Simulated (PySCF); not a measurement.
Species: C₇H₈ (charge -1 and doublet state).
Cartesian coordinates in Å at the GFN2-xTB level; atoms count from 1:
```
atom  x, y, z in Å
C1    -1.4661   -0.6783    2.4270
C2    -0.8135   -0.3804    1.2608
C3    -1.4688   -0.7081   -0.0583
C4     0.4522    0.2244    1.2048
C5     1.1218    0.5357    0.0508
C6     1.7430    0.8260   -0.9778
C7     2.4207    1.1431   -2.0992
H8    -1.0308   -0.4579    3.3901
H9    -2.4394   -1.1463    2.4352
H10   -2.4456   -1.1709    0.0895
H11   -0.8404   -1.3883   -0.6367
H12   -1.5958    0.1974   -0.6552
H13    0.9428    0.4670    2.1467
H14    2.0190    0.9347   -3.0824
H15    3.3965    1.6099   -2.0568
```

The hyperfine couplings belong to this conformer and change with its torsions.

The species is `C=C(C)C=C=[C][CH2-]` [radical] (charge -1).

Method used: PySCF 2.14.0, UKS B3LYP, pcH-1 on C H, non-relativistic, mean-field spin-orbit, GIAO. Whether the extra electron is bound in the gas phase wasn't checked; a finite basis holds it in any case. Couplings are sensitive to structure, and on GFN2-xTB geometries they can be far from those on DFT ones, by a factor of two or more for some ions and for spin on atoms past the first row. No stability test was run, so a lower SCF solution isn't excluded.

The Mulliken spin populations are largest on C7 (+0.44), C1 (+0.36), C4 (+0.21) and C5 (+0.15).

(1) McConnell's relation a(H) = Q·ρ ties the coupling of a proton on a planar π carbon to the spin population of that carbon. What Q do the computed values give?

(2) Leave H9 and its like out of the fit. How well does the relation then predict its coupling?

## Answers

(1) 
```tsv
H	C	ρ(C)	a(H) (G)	a/ρ (G)
H8	C1	+0.359	-7.12	-19.8
H9	C1	+0.359	-7.57	-21.1
H13	C4	+0.211	-4.74	-22.4
H14	C7	+0.444	-9.47	-21.3
H15	C7	+0.444	-9.46	-21.3
```

A least-squares line through the origin gives Q = -21.1 G with Mulliken populations. In McConnell's picture π spin on carbon polarises the C–H bond and leaves opposite spin at the proton, which makes Q negative, as found here.

(2) The other protons give Q = -21.4 G, so a = -21.4 × 0.359 ≈ -7.69 G, against the computed -7.57 G.

Couplings in gauss use g_iso = 2.0028.

The run took 70 s wall (grids of density and orbitals included) on Arm Neoverse V1, one thread, shared host, and the process peaked at 1.0 GiB of memory.

The SMILES draws the unpaired electron on C6; the largest computed Mulliken spin population is on C7 (0.44 against -0.02).
